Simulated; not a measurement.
Candidate structures and what became of them. [GeH3]−. Multiplicity 1 throughout.

Level of theory: frozen-core MP2/def2-TZVPD, restricted as run.

```json
[
 {"": "A", "start": "trigonal planar", "first stationary point": "first-order saddle (D3h; trigonal planar; against the end: Ge–H 1.52 against 1.60 Å; sorted bond angles differing by up to 27°)", "final structure": "same bonds, pyramidal, angles summing to 280°", "point group": "C3v", "ΔE (kcal/mol)": "0.0"},
 {"": "B", "start": "pyramidal, angles summing to 284°", "first stationary point": "minimum", "final structure": "same bonds, pyramidal, angles summing to 280°", "point group": "C3v", "ΔE (kcal/mol)": "0.0"},
 {"": "C", "start": "T-shaped", "first stationary point": "first-order saddle (D3h; trigonal planar; against the end: Ge–H 1.52 against 1.60 Å; sorted bond angles differing by up to 27°)", "final structure": "same bonds, pyramidal, angles summing to 280°", "point group": "C3v", "ΔE (kcal/mol)": "0.0"}
]
```

A symmetric start tends to keep its symmetry and may stop on a saddle point; such points were followed down their imaginary modes. ΔE is the electronic energy of the final structure above the lowest one found. Bonds are judged by distance (1.2 times the sum of covalent radii, 1.32 for bridging hydrogen, 1.5 where pieces are held stiffly; atoms across a flat four-ring of two O, N, S or halogen bridges, and doubly bridged s-block atoms, are not joined). These are local relaxations, not a global search.
